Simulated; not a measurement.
## What each rung costs, and what it gives

The pair of F⁻ (SMILES [F-], atom 1) and C$_{2}$H$_{4}$O (SMILES CC=O, atoms 2–8), both closed shells, in one local arrangement (a lower one may exist), relaxed at PBE0-D4/def2-TZVPD:

```
atom    x (Å)    y (Å)    z (Å)
  F1  -0.1393  -0.0900  -1.7901
  C2   0.5481   0.3189   0.4658
  C3  -0.6171  -0.3379  -0.2815
  O4  -1.7733   0.1007  -0.0626
  H5   0.4352   0.1229   1.5385
  H6   0.5037   1.3992   0.3023
  H7   1.5180  -0.0621   0.1298
  H8  -0.4755  -1.4520  -0.3024
```

Interaction energies are counterpoise-corrected; the time is that of the whole pair.

Basis: as named in each row; cores frozen in the correlated methods. B3LYP uses VWN-RPA correlation. Extrapolation: Hartree–Fock as exp(−7.88 √X), correlation as X^−2.97.

Times are rough, for one single point on 4 threads of a shared host (Intel Xeon Platinum 8488C).

The estimate by CCSD(T) at an estimated basis limit (MP2 extrapolated from triple and quadruple zeta, plus CCSD(T) − MP2 in triple zeta) is -1.589 eV.

| method | basis | time (s) | interaction energy (eV) | method less estimate |
| --- | --- | --- | --- | --- |
| HF | STO-3G | under 1 | -2.155 | -0.567 |
| PBE-D4 | STO-3G | under 1 | -2.265 | -0.676 |
| SPW92 | def2-SVP | under 1 | -2.452 | -0.863 |
| B3LYP-D4 | 6-31G | under 1 | -1.783 | -0.194 |
| PBE-D4 | def2-SVP | under 1 | -1.973 | -0.384 |
| PBE0-D4 | def2-SVP | under 1 | -2.083 | -0.494 |
| PBE-D4 | def2-TZVPPD | under 1 | -1.695 | -0.106 |
| revPBE-D4 | def2-TZVPPD | under 1 | -1.609 | -0.020 |
| wB97M-V | def2-SVP | 1 | -1.956 | -0.367 |
| CCSD(T) | def2-SVP | 1 | -1.433 | 0.156 |
| BLYP-D4 | def2-TZVPPD | 1 | -1.491 | 0.098 |
| PBE0-D4 | def2-TZVPPD | 1 | -1.815 | -0.226 |
| B3LYP-D4 | def2-TZVPPD | 1 | -1.631 | -0.042 |
| HSE06-D4 | def2-TZVPPD | 1 | -1.818 | -0.229 |
| r2SCAN-D4 | def2-TZVPPD | 2 | -1.859 | -0.270 |
| B2PLYP | def2-TZVPPD | 2 | -1.523 | 0.065 |
| wB97X-V | def2-TZVPPD | 3 | -1.699 | -0.110 |
| B97M-V | def2-TZVPPD | 3 | -1.798 | -0.209 |
| wB97M-V | def2-TZVPPD | 3 | -1.693 | -0.104 |
| MP2 | def2-QZVPPD | 8 | -1.532 | 0.057 |
| CCSD(T) | def2-TZVPPD | 40 | -1.471 | 0.117 |

The T1 diagnostic stays at or below 0.023. The restricted Hartree–Fock reference is unstable towards an unrestricted one at one or more of these structures.
